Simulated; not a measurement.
Mulliken charges of `OBC(F)Cl` from ωB97M-V/def2-TZVPP (PBE0-D4/def2-TZVP geometry).

| atom | x (Å) | y (Å) | z (Å) | charge (e) |
| --- | --- | --- | --- | --- |
| O1 | -0.920 | 0.206 | 1.428 | -0.236 |
| B2 | 0.257 | 0.193 | 0.789 | -0.004 |
| C3 | 0.315 | -0.284 | -0.725 | 0.134 |
| F4 | -0.880 | -0.834 | -1.126 | -0.218 |
| Cl5 | 0.614 | 1.204 | -1.667 | -0.090 |
| H6 | -1.646 | -0.118 | 0.880 | 0.200 |
| H7 | 1.241 | 0.556 | 1.357 | 0.077 |
| H8 | 1.111 | -0.981 | -0.992 | 0.136 |

Q: By hand: the dipole of these point charges (1 e Å = 4.8032 D).

A: Σ q r = (0.312, -0.128, 0.104) e Å, of length 0.353 e Å = 1.70 D.

Q: How does the dipole of the full density compare? (Estimate.)

A: The calculation gave: (0.029, -0.245, 0.027) e Å, 1.19 D; the point charges give 1.43 times that, at 60° from its direction.

Point charges leave out the atoms' own dipoles, such as those of lone pairs, and Mulliken's split depends on the basis, so the two needn't agree.

Wall-clock times of runs on this molecule (8 atoms): PBE0-D4/def2-TZVPP single point, 3.6 s; B97M-V/def2-TZVPP single point, 12 s; PBE0-D4/def2-TZVP relaxation, 39 s; PBE0-D4/def2-TZVP vibrational analysis, 2.3 min. They ran on 2 threads of Arm Neoverse V1. The hosts were shared, and the program was a development build.
